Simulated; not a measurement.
Reactions of `CO[SiH](F)S`.

Gas-phase electronic energies from the program, PBE0-D4/def2-TZVP geometries. CBS: MP2 limit from def2 TZ/QZ plus the TZ coupled-cluster correction, frozen cores. This one scheme is used for every species, atoms too. DFT in def2-TZVPP. B3LYP here is the variant with VWN-RPA as its local correlation; programs differ in this. Open shells (•) are unrestricted, without spin–orbit coupling. Spin–orbit coupling would lower the free atoms: a little for F. Elements past krypton have def2 core potentials. Bonds to Sn are less sure, by a few kJ/mol each and by 10 to 20 or more in all where they break to atoms, as the def2 sets lack core-valence functions. Each species was taken in one conformer, which may not be the lowest. Close contacts that the SMILES don't draw, and that count in the energies: S···B 2.08 Å in `B[SiH](F)S`.

```
                                                                      reaction  CCSD/CBS(def2) (kcal/mol)  HF/CBS(def2) (kcal/mol)  B3LYP-D4 (kcal/mol)  ωB97X-V (kcal/mol)  CCSD(T)/CBS(def2) (kcal/mol)
 `CO[SiH](F)S` + `[CH3][SnH]([F])[SH]` → `F[SiH](F)S` + `C[O][SnH]([CH3])[SH]`                        0.0                      2.5                  1.1                 1.4                          -0.4
                          `CO[SiH](F)S` + `C1CCCC1` → `CO[SiH2]F` + `SC1CCCC1`                       24.9                     25.3                 24.9                24.8                          24.6
                                     `CO[SiH](F)S` + BH₃ → `B[SiH](F)OC` + H₂S                       20.6                     21.4                 20.4                20.4                          20.9
                                      `CO[SiH](F)S` + F• → `CO[Si](F)S`• + H–F                      -40.6                    -16.7                -42.3               -38.8                         -42.7
                                       `CO[SiH](F)S` + H• → `CO[Si](F)S`• + H₂                      -10.0                     -3.7                -14.2                -8.7                         -10.3
                           `CO[SiH](F)S` + `CB(C)N` → `CO[SiH](N)F` + `CB(C)S`                        6.7                      6.1                  7.3                 7.1                           6.7
                               `CO[SiH](F)S` + `C#CC` → `C#CCC` + `O[SiH](F)S`                      -13.9                    -11.3                -11.9               -12.5                         -14.1
`CO[SiH](F)S` + `[NH2][Al]([NH2])[SH]` → `F[SiH](S)S` + `C[O][Al]([NH2])[NH2]`                        8.3                     10.2                  7.2                 8.2                           8.2
         `CO[SiH](F)S` + `O[SiH]([SiH3])S` → `F[SiH]([SiH3])S` + `CO[SiH](O)S`                       -0.7                     -0.5                 -0.9                -0.8                          -0.8
                                    `CO[SiH](F)S` + BH₃ → `B[SiH](F)S` + CH₃OH                       32.4                     47.6                 29.6                29.7                          29.9
```

Largest T1 diagnostic: 0.014, for `CO[Si](F)S`•.

Wall-clock times of runs on species here (2 to 16 atoms): PBE0-D4/def2-TZVPP single point (27 runs), 0.05 to 8 s each on 2 to 4 threads, plus one NVIDIA H100 GPU for 2 of the runs; B3LYP-D4/def2-TZVPP single point (27 runs), 0.1 to 9 s each on 2 to 4 threads, plus one NVIDIA H100 GPU for 2 of the runs; wB97X-V/def2-TZVPP single point (27 runs), 0.15 to 18 s each on 2 to 4 threads, plus one NVIDIA H100 GPU for 2 of the runs; PBE0-D4/def2-TZVP relaxation (27 runs), 0.15 s to 2.1 min each on 2 to 4 threads, plus one NVIDIA H100 GPU for 3 of the runs; CCSD(T)/def2-TZVPP single point (27 runs), 0.1 s to 12 min each on 2 to 4 threads, plus one NVIDIA H100 GPU for 3 of the runs; PBE0-D4/def2-TZVP vibrational analysis (24 runs), 0.15 s to 3.6 min each on 2 to 4 threads, plus one NVIDIA H100 GPU for one of the runs. They ran on various AMD EPYC, Arm Neoverse and Intel Xeon processors (where recorded). Some hosts and some GPUs were shared, and the program was a development build.
